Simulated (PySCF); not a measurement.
PySCF input:

```python
from pyscf import gto, scf, dft

mol = gto.M(
    atom='''
    Si    0.01238304   -0.00415572    0.56251173
    F    -1.15955259   -0.87669892   -0.27278069
    F    -0.19063867    1.44031404   -0.27699259
    F     1.33092876   -0.55715066   -0.32524496
    ''',
    basis='def2-tzvpd',
    charge=-1,
    spin=0,
    verbose=4,
)

mf = dft.RKS(mol, xc='m062x').density_fit(auxbasis='def2-universal-jkfit')
mf.grids.level = 4
mf.conv_tol = 1e-9
mf.max_cycle = 100
mf.max_memory = 1500
mf.kernel()
if not mf.converged:
    mf = mf.newton()
    mf.kernel(mf.make_rdm1())
mf.analyze()
```

Q: Predict the final energy.

A: -589.28538 Eh (M06-2X/def2-TZVPD).
